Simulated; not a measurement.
Values are calculated unless marked as measured or tabulated.
The einsteinium ion Es3+, configuration [Rn] 5f9 7s1 (not the ground configuration).

Level of theory: scalar-relativistic Kohn-Sham, revPBE, spin-polarised, spherical densities, finite nucleus; open shells are filled with parallel spins first (spin-orbit coupling, left out, can overturn this in heavy ions); Fermi nuclear charge, rms radius 5.85 fm (estimated from 0.836 A^(1/3) + 0.57 fm) (a radial shooting solver on a logarithmic mesh with Libxc functionals).

Energy parts (eV):
total: -919559.90
kinetic: 1117491.78
electron-nucleus: -2357520.55
Hartree: 335146.94
exchange-correlation: -14678.06

Orbitals (lengths in bohr, moments of r in powers of bohr):
| orbital | occ. | eigenvalue (eV) | <r^2> | <r> | <r^4> | <1/r> |
|---|---|---|---|---|---|---|
| 1s up | 1 | -139027.8 | 0.0002114 | 0.01220 | 1.312e-07 | 140.8 |
| 1s down | 1 | -139027.8 | 0.0002114 | 0.01220 | 1.312e-07 | 140.8 |
| 2s up | 1 | -26787.11 | 0.003125 | 0.05115 | 0.00001728 | 33.26 |
| 2s down | 1 | -26787.07 | 0.003125 | 0.05115 | 0.00001728 | 33.26 |
| 2p up | 3 | -21640.90 | 0.002917 | 0.04873 | 0.00001707 | 26.56 |
| 2p down | 3 | -21640.87 | 0.002917 | 0.04873 | 0.00001707 | 26.56 |
| 3s up | 1 | -6947.853 | 0.02005 | 0.1322 | 0.0006077 | 12.16 |
| 3s down | 1 | -6947.106 | 0.02005 | 0.1322 | 0.0006076 | 12.17 |
| 3p up | 3 | -5542.962 | 0.02219 | 0.1382 | 0.0007703 | 10.31 |
| 3p down | 3 | -5542.165 | 0.02219 | 0.1382 | 0.0007702 | 10.31 |
| 3d up | 5 | -4457.824 | 0.01861 | 0.1262 | 0.0006016 | 9.473 |
| 3d down | 5 | -4457.195 | 0.01860 | 0.1262 | 0.0006014 | 9.474 |
| 4s up | 1 | -1871.354 | 0.09105 | 0.2841 | 0.01182 | 5.332 |
| 4s down | 1 | -1870.882 | 0.09106 | 0.2841 | 0.01182 | 5.331 |
| 4p up | 3 | -1413.682 | 0.1085 | 0.3093 | 0.01709 | 4.594 |
| 4p down | 3 | -1413.294 | 0.1085 | 0.3093 | 0.01708 | 4.593 |
| 4d up | 5 | -1000.371 | 0.1174 | 0.3197 | 0.02104 | 4.145 |
| 4d down | 5 | -999.9328 | 0.1174 | 0.3196 | 0.02101 | 4.144 |
| 4f up | 7 | -579.8876 | 0.1117 | 0.3100 | 0.02164 | 3.806 |
| 4f down | 7 | -579.1761 | 0.1116 | 0.3099 | 0.02158 | 3.806 |
| 5s up | 1 | -458.0484 | 0.3735 | 0.5782 | 0.1945 | 2.460 |
| 5s down | 1 | -455.8083 | 0.3722 | 0.5771 | 0.1931 | 2.466 |
| 5p up | 3 | -311.9464 | 0.4806 | 0.6546 | 0.3277 | 2.095 |
| 5p down | 3 | -309.0857 | 0.4787 | 0.6532 | 0.3253 | 2.101 |
| 5d up | 5 | -171.0645 | 0.6462 | 0.7548 | 0.6235 | 1.763 |
| 5d down | 5 | -167.7387 | 0.6444 | 0.7535 | 0.6218 | 1.768 |
| 5f up | 7 | -41.9471 | 1.315 | 1.050 | 3.275 | 1.250 |
| 5f down | 2 | -38.6583 | 1.354 | 1.063 | 3.548 | 1.241 |
| 6s up | 1 | -94.0279 | 1.728 | 1.245 | 4.239 | 1.069 |
| 6s down | 1 | -91.1360 | 1.750 | 1.253 | 4.357 | 1.060 |
| 6p up | 3 | -57.9499 | 2.629 | 1.532 | 10.10 | 0.8453 |
| 6p down | 3 | -55.7726 | 2.673 | 1.545 | 10.46 | 0.8356 |
| 6d up | 0 | -26.9890 | 5.493 | 2.200 | 47.09 | 0.5741 |
| 6d down | 0 | -25.4846 | 5.628 | 2.227 | 49.37 | 0.5660 |
| 6f up | 0 | -10.5441 | 22.69 | 4.500 | 764.9 | 0.2692 |
| 7s up | 1 | -26.6935 | 9.103 | 2.865 | 116.2 | 0.4421 |
| 7s down | 0 | -25.3533 | 9.248 | 2.889 | 119.2 | 0.4377 |
| 7p up | 0 | -18.9924 | 14.41 | 3.603 | 290.0 | 0.3496 |

The highest occupied level is 7s up at -26.694 eV. The configuration is held as typed, so some empty levels lie below it. The spin density at the nucleus is 531.5 e/bohr^3 (1s 1.7, 2s -3.0, 3s -26.1, 4s 25.0, 5s -85.4, 6s 70.4, 7s 548.9). The electron density at the nucleus is 1.257e+07 e/bohr^3 (large components only). Summed over all electrons, <r^2> = 54.43 bohr^2, which gives a Langevin (diamagnetic) susceptibility term of -43.1 x 10^-6 cm^3/mol.

Cost: the calculation behind this took 0.48 s of wall time on one thread (processor not recorded).
